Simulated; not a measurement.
Consider the ligand exchange at the Sn–C bond: `[SiH3]B[CH2][SnH3]` + `OCS` → `SC[O][SnH3]` + `CB[SiH3]`.

Isolated molecules relaxed with PBE0-D4/def2-TZVP; ΔE leaves out vibrations. CCSD(T)/CBS adds triple-zeta CCSD(T) − MP2 to the extrapolated MP2 energy (def2 sets, frozen cores). Functionals use def2-TZVPP. B3LYP here is the variant with VWN-RPA as its local correlation; programs differ in this. def2 core potentials past Kr. For Sn outer-core shells are correlated without core-valence functions, which leaves a few kJ/mol of doubt a bond. Each species was taken in one conformer, which may not be the lowest.

CCSD(T)/CBS gives -0.14 eV.

Q: Another level gave -0.13 eV. Which?
A. MP2/def2-TZVPP
B. PBE0-D4/def2-TZVPP
C. HF/def2-TZVPP
D. B3LYP-D4/def2-TZVPP

A: B. PBE0-D4 -0.13, HF/def2-TZVPP -0.38, B3LYP-D4 -0.25, MP2/def2-TZVPP -0.08 eV.

Largest T1 diagnostic among the species: 0.014.

In def2-TZVPP, CCSD(T) changes the Hartree–Fock value by +0.26 eV (the triples alone add +0.02 eV) and MP2 changes it by +0.31 eV.

CCSD(T)/CBS has its own doubt, a few kJ/mol and more with outer-core shells, so smaller differences from it don't rank the levels.

Wall-clock times of runs on species here (7 to 13 atoms): PBE0-D4/def2-TZVPP single point (4 runs), 1.2 to 2.9 s each; PBE0-D4/def2-TZVP vibrational analysis (3 runs), 35 s to 3.9 min each. They ran on 2 to 4 threads of Arm Neoverse V1 or Intel Xeon Platinum 8488C (where recorded). Some hosts were shared with other jobs. The program was a development build.
